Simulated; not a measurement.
The numbers below are computed, except where a source is named.
All-electron atom: In4+ in [Kr] 4d9 (the NIST ground configuration).

Level of theory: scalar-relativistic Kohn-Sham, exchange-only LDA, spin-polarised, spherical densities, point nucleus; open shells are filled with parallel spins first (spin-orbit coupling, left out, can overturn this in heavy ions) (a radial shooting solver on a logarithmic mesh with Libxc functionals).

Energy parts (eV):
part                   energy
total             -159674.093
kinetic            166486.004
electron-nucleus  -384263.913
Hartree             62137.811
exchange            -4033.995

Orbitals (lengths in bohr, moments of r in powers of bohr; <r^-3> diverges for s and p1/2; r(max) is where P^2 peaks; r(90%) holds 90 % of the orbital's charge):
[
 {"orbital": "1s up", "occ.": "1", "eigenvalue (eV)": "-27767.78", "<1/r>": "51.80", "<r^-3>": "-", "r(90%)": "0.0534", "r(max)": "0.01924"},
 {"orbital": "1s down", "occ.": "1", "eigenvalue (eV)": "-27767.77", "<1/r>": "51.80", "<r^-3>": "-", "r(90%)": "0.0534", "r(max)": "0.01924"},
 {"orbital": "2s up", "occ.": "1", "eigenvalue (eV)": "-4198.781", "<1/r>": "11.80", "<r^-3>": "-", "r(90%)": "0.199", "r(max)": "0.1087"},
 {"orbital": "2s down", "occ.": "1", "eigenvalue (eV)": "-4198.529", "<1/r>": "11.80", "<r^-3>": "-", "r(90%)": "0.199", "r(max)": "0.1087"},
 {"orbital": "2p up", "occ.": "3", "eigenvalue (eV)": "-3775.746", "<1/r>": "11.37", "<r^-3>": "4369", "r(90%)": "0.183", "r(max)": "0.08694"},
 {"orbital": "2p down", "occ.": "3", "eigenvalue (eV)": "-3775.545", "<1/r>": "11.37", "<r^-3>": "4369", "r(90%)": "0.183", "r(max)": "0.08694"},
 {"orbital": "3s up", "occ.": "1", "eigenvalue (eV)": "-834.4839", "<1/r>": "4.175", "<r^-3>": "-", "r(90%)": "0.514", "r(max)": "0.3159"},
 {"orbital": "3s down", "occ.": "1", "eigenvalue (eV)": "-834.3040", "<1/r>": "4.175", "<r^-3>": "-", "r(90%)": "0.514", "r(max)": "0.3159"},
 {"orbital": "3p up", "occ.": "3", "eigenvalue (eV)": "-695.9662", "<1/r>": "3.978", "<r^-3>": "799.6", "r(90%)": "0.523", "r(max)": "0.3091"},
 {"orbital": "3p down", "occ.": "3", "eigenvalue (eV)": "-695.7717", "<1/r>": "3.979", "<r^-3>": "799.7", "r(90%)": "0.523", "r(max)": "0.3091"},
 {"orbital": "3d up", "occ.": "5", "eigenvalue (eV)": "-480.2896", "<1/r>": "3.752", "<r^-3>": "109.9", "r(90%)": "0.512", "r(max)": "0.2579"},
 {"orbital": "3d down", "occ.": "5", "eigenvalue (eV)": "-480.0354", "<1/r>": "3.752", "<r^-3>": "109.9", "r(90%)": "0.512", "r(max)": "0.2579"},
 {"orbital": "4s up", "occ.": "1", "eigenvalue (eV)": "-166.3163", "<1/r>": "1.645", "<r^-3>": "-", "r(90%)": "1.22", "r(max)": "0.7680"},
 {"orbital": "4s down", "occ.": "1", "eigenvalue (eV)": "-165.3703", "<1/r>": "1.646", "<r^-3>": "-", "r(90%)": "1.22", "r(max)": "0.7676"},
 {"orbital": "4p up", "occ.": "3", "eigenvalue (eV)": "-124.6167", "<1/r>": "1.493", "<r^-3>": "144.1", "r(90%)": "1.34", "r(max)": "0.8131"},
 {"orbital": "4p down", "occ.": "3", "eigenvalue (eV)": "-123.6592", "<1/r>": "1.494", "<r^-3>": "144.3", "r(90%)": "1.34", "r(max)": "0.8126"},
 {"orbital": "4d up", "occ.": "5", "eigenvalue (eV)": "-63.9746", "<1/r>": "1.193", "<r^-3>": "13.64", "r(90%)": "1.71", "r(max)": "0.9188"},
 {"orbital": "4d down", "occ.": "4", "eigenvalue (eV)": "-63.0513", "<1/r>": "1.191", "<r^-3>": "13.61", "r(90%)": "1.72", "r(max)": "0.9187"}
]

The highest occupied level is 4d down at -63.051 eV. Spin moment in Bohr magnetons: 1. The density falls to 0.001 e/bohr^3 at r = 2.82 bohr.

Time and hardware: the calculation behind this took 0.17 s of wall time on one thread (processor not recorded).
